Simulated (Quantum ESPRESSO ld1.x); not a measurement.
Results of a calculation; reference values are marked as such.
Q: All-electron atom: Pa XLVII in [Kr] 4d9 (the NIST ground configuration). Code: ld1.x of Quantum ESPRESSO 7.5. Model: scalar-relativistic Kohn-Sham, LDA (Slater exchange, VWN5 correlation), spin-polarised, spherical densities, point nucleus; open shells are filled with parallel spins first. Some entries of the table are withheld. Estimate them.

| orbital | occ. | eigenvalue (hartree) | <r> (bohr) |
|---|---|---|---|
| 1s up | 1 | -4229.96 | 0.01387 |
| 1s down | 1 | -4229.96 | 0.01387 |
| 2s up | 1 | -851.496 | 0.05825 |
| 2s down | 1 | -851.447 | 0.05825 |
| 2p up | 3 | -722.912 | 0.05414 |
| 2p down | 3 | -722.868 | 0.05414 |
| 3s up | 1 | -271.717 | 0.1493 |
| 3s down | 1 | -271.684 | 0.1493 |
| 3p up | 3 | -235.779 | 0.1529 |
| 3p down | 3 | -235.743 | 0.1529 |
| 3d up | 5 | -204.648 | 0.1387 |
| 3d down | 5 | -204.603 | 0.1387 |
| 4s up | 1 | -118.606 | 0.3057 |
| 4s down | 1 | -118.504 | 0.3057 |
| 4p up | 3 | (1) | 0.3217 |
| 4p down | 3 | (2) | 0.3218 |
| 4d up | 5 | -93.5263 | 0.3217 |
| 4d down | 4 | -93.4263 | 0.3218 |
| 5s up | 0 | -65.6221 | (3) |
| 5s down | 0 | -65.5735 | (4) |
| 5p up | 0 | -60.0004 | 0.5646 |
| 5p down | 0 | -59.9568 | 0.5649 |

A: 
(1) 4p up eigenvalue (hartree): -105.761
(2) 4p down eigenvalue (hartree): -105.661
(3) 5s up <r> (bohr): 0.5354
(4) 5s down <r> (bohr): 0.5357

Time and hardware: the calculation behind this took 0.83 s on one thread (processor not recorded).
